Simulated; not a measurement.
Reactions of BFGeH₅NO (`NB(F)[O][GeH3]`).

Calculated with an electronic-structure code (gas phase, PBE0-D4/def2-TZVP geometries, no zero-point term in ΔE). CCSD(T)/CBS is the MP2 limit (def2-TZVPP, def2-QZVPP) plus CCSD(T) − MP2 in def2-TZVPP, frozen cores. This one scheme is used for every species, atoms too. Open shells (•) are unrestricted, without spin–orbit coupling. Spin–orbit coupling would lower the free atoms: a little for B, F, O; clearly for Ge. def2 core potentials past Kr. For Ge, Se, Te outer-core shells are correlated without core-valence functions, so the limit isn't a true one: a few kJ/mol of doubt a bond, and 10 to 20 or more in all where bonds break to atoms. Scalar relativity is left out up to krypton. Each species was taken in one conformer, which may not be the lowest. Close contacts that the SMILES don't draw, and that count in the energies: Cl···B 2.08 Å in `BC(C)(F)Cl`; Cl···B 2.11 Å in `B[C](F)(Cl)[GeH3]`.

```csv
reaction,HF/CBS(def2) (eV)
`NB(F)[O][GeH3]` + `OC(O)=S` → `NB(O)F` + `OC(=S)[O][GeH3]`,0.06
`NB(F)[O][GeH3]` + `CC=[Se]` → `C[C]([GeH3])=[Se]` + `NB(O)F`,0.79
`NB(F)[O][GeH3]` + H₂Te → `NB(F)[TeH]` + `[OH][GeH3]`,1.20
`NB(F)[O][GeH3]` + H–F → `NB(F)F` + `[OH][GeH3]`,-0.21
`NB(F)[O][GeH3]` + `BC(C)(F)Cl` → `B[C](F)(Cl)[GeH3]` + `COB(N)F`,1.50
`NB(F)[O][GeH3]` → `N[B]F`• + `[O][GeH3]`•,5.14
`NB(F)[O][GeH3]` → B• + F• + Ge• + 5 H• + N• + O•,28.27
`NB(F)[O][GeH3]` + `O=CCCl` → `FB[O][GeH3]` + `NC(=O)CCl`,0.74
`NB(F)[O][GeH3]` + `CBCC` → `CC[BH][GeH3]` + `COB(N)F`,1.57
`NB(F)[O][GeH3]` → `[NH2][GeH2][O]BF`,0.92
```

Problem. Give the CCSD(T)/CBS values in the same order. (Estimate.)

Solution. The calculation gave: 0.02, 0.47, 0.92, -0.08, 1.36, 6.69, 38.90, 0.67, 1.43, 0.83 eV.

Largest T1 diagnostic: 0.016, for `OC(O)=S`.

Wall times of runs on species here (2 to 13 atoms): PBE0-D4/def2-TZVPP single point (22 runs), 0.15 to 6.5 s each on 2 to 4 threads; CCSD(T)/def2-TZVPP single point (22 runs), 0.25 s to 5.4 min each on 2 to 4 threads, plus one NVIDIA H100 GPU for 2 of the runs. They ran on various AMD EPYC, Arm Neoverse and Intel Xeon processors (where recorded). Some hosts and some GPUs were shared with other jobs. The program was a development build.
